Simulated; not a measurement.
Molecular dynamics, step by step

CH6FNOSi, closed shell, PBE0-D4/def2-SVP. Settings (timestep in fs, temperature in K, friction in 1/fs; T counts 33 degrees of freedom, while the starting velocities carry no drift of the centre of mass, so T starts below the set value):

```yaml
hamiltonian: {xc: pbe0, dispersion: d4}
md: {n_steps: 80, timestep: 0.75, temperature: 100, ensemble: nvt_langevin, seed: 520, friction: 0.002, initial_velocities: maxwell_boltzmann}
```

Start, the saddle point found with PBE0-D4 in triple zeta (not stationary at another level):

```
11
angstrom
H -0.7845 -0.9344 -1.6352
O -0.3954 -1.2235 -0.6969
C -0.0547 -0.1219 -0.1023
Si 0.6958 -0.3093 1.6404
N -0.2396 1.0047 -0.7135
H -0.7274 0.7775 -1.7913
F -1.1463 -0.0087 -2.6183
H 1.9304 -1.1179 1.5249
H -0.3033 -0.9791 2.5031
H 0.9986 1.0560 2.1365
H 0.0265 1.8566 -0.2471
```

| step | time (fs) | potential energy less the start (meV) | kinetic energy (meV) | T (K) |
| --- | --- | --- | --- | --- |
| 0 | 0.00 | 0.0 | 129.3 | 91 |
| 5 | 3.75 | 40.0 | 95.5 | 67 |
| 10 | 7.50 | 52.6 | 80.3 | 56 |
| 15 | 11.25 | 60.3 | 74.0 | 52 |
| 20 | 15.00 | 15.9 | 117.8 | 83 |
| 25 | 18.75 | -29.0 | 169.2 | 119 |
| 30 | 22.50 | -202.2 | 339.2 | 239 |
| 35 | 26.25 | -138.3 | 273.1 | 192 |
| 40 | 30.00 | -157.2 | 284.0 | 200 |
| 45 | 33.75 | -351.4 | 477.9 | 336 |
| 50 | 37.50 | -242.8 | 362.6 | 255 |
| 55 | 41.25 | -227.8 | 344.4 | 242 |
| 60 | 45.00 | -317.1 | 432.2 | 304 |
| 65 | 48.75 | -176.9 | 297.2 | 209 |
| 70 | 52.50 | -187.3 | 290.1 | 204 |
| 75 | 56.25 | -353.5 | 448.0 | 315 |
| 80 | 60.00 | -346.7 | 435.6 | 306 |

Step 5, positions (Å) and forces (eV/Å):

```json
{"atom": "H1", "x": "-0.793", "y": "-0.917", "z": "-1.703", "Fx": "0.159", "Fy": "0.151", "Fz": "0.662"}
{"atom": "O2", "x": "-0.393", "y": "-1.222", "z": "-0.704", "Fx": "-0.009", "Fy": "0.390", "Fz": "-0.414"}
{"atom": "C3", "x": "-0.058", "y": "-0.120", "z": "-0.104", "Fx": "-0.331", "Fy": "-0.329", "Fz": "-0.401"}
{"atom": "Si4", "x": "0.705", "y": "-0.313", "z": "1.642", "Fx": "-0.334", "Fy": "-0.056", "Fz": "0.174"}
{"atom": "N5", "x": "-0.248", "y": "1.014", "z": "-0.713", "Fx": "0.335", "Fy": "0.959", "Fz": "0.282"}
{"atom": "H6", "x": "-0.704", "y": "0.778", "z": "-1.838", "Fx": "-0.161", "Fy": "-0.100", "Fz": "0.343"}
{"atom": "F7", "x": "-1.158", "y": "-0.016", "z": "-2.611", "Fx": "0.204", "Fy": "-0.166", "Fz": "0.046"}
{"atom": "H8", "x": "1.962", "y": "-1.088", "z": "1.472", "Fx": "-0.035", "Fy": "-0.139", "Fz": "0.099"}
{"atom": "H9", "x": "-0.328", "y": "-0.969", "z": "2.535", "Fx": "0.413", "Fy": "0.111", "Fz": "-0.273"}
{"atom": "H10", "x": "1.038", "y": "1.048", "z": "2.160", "Fx": "-0.044", "Fy": "0.017", "Fz": "-0.010"}
{"atom": "H11", "x": "0.005", "y": "1.885", "z": "-0.212", "Fx": "-0.200", "Fy": "-0.837", "Fz": "-0.509"}
```

Step 30, positions (Å) and forces (eV/Å):

```csv
atom,x,y,z,Fx,Fy,Fz
H1,-0.903,-0.776,-1.871,0.026,0.356,-0.219
O2,-0.367,-1.181,-0.732,0.266,0.233,1.112
C3,-0.082,-0.110,-0.115,0.135,-1.488,-0.267
Si4,0.736,-0.318,1.631,0.041,0.050,-0.269
N5,-0.290,1.047,-0.701,0.428,1.248,1.439
H6,-0.784,0.955,-1.605,-0.043,0.352,-0.508
F7,-1.193,-0.062,-2.566,-0.644,-0.706,-1.111
H8,1.936,-1.186,1.458,0.046,0.162,-0.067
H9,-0.179,-1.044,2.554,-0.156,0.161,-0.044
H10,1.099,1.050,2.141,-0.033,-0.204,0.033
H11,-0.083,1.919,-0.224,-0.067,-0.165,-0.099
```

Step 60, positions (Å) and forces (eV/Å):

| atom | x | y | z | Fx | Fy | Fz |
| --- | --- | --- | --- | --- | --- | --- |
| H1 | -0.982 | -0.766 | -1.954 | -0.488 | 1.122 | -1.305 |
| O2 | -0.285 | -1.173 | -0.662 | -0.506 | 0.774 | -0.893 |
| C3 | -0.033 | -0.092 | -0.107 | 0.512 | -0.126 | 1.144 |
| Si4 | 0.767 | -0.330 | 1.589 | 0.103 | 0.208 | 0.717 |
| N5 | -0.293 | 1.156 | -0.506 | -0.116 | -0.980 | -0.631 |
| H6 | -0.678 | 1.250 | -1.439 | -0.355 | 0.243 | -0.513 |
| F7 | -1.319 | -0.132 | -2.687 | 0.615 | -1.127 | 1.409 |
| H8 | 2.022 | -1.098 | 1.405 | -0.063 | -0.255 | 0.057 |
| H9 | -0.299 | -0.952 | 2.442 | 0.307 | -0.107 | -0.069 |
| H10 | 1.148 | 0.985 | 2.199 | -0.052 | 0.054 | -0.003 |
| H11 | 0.040 | 1.940 | 0.025 | 0.043 | 0.194 | 0.087 |

Last step (80):

H1  (-1.004, -0.690, -2.086)
O2  (-0.277, -1.093, -0.691)
C3  (0.033, -0.057, -0.038)
Si4  (0.815, -0.336, 1.614)
N5  (-0.288, 1.164, -0.437)
H6  (-0.811, 1.261, -1.318)
F7  (-1.397, -0.187, -2.787)
H8  (1.947, -1.271, 1.407)
H9  (-0.198, -1.103, 2.420)
H10  (1.192, 0.937, 2.284)
H11  (0.041, 1.922, 0.114)
(Å)

The run took about 65 s on 8 CPU threads of an Arm Neoverse V1 (shared host).
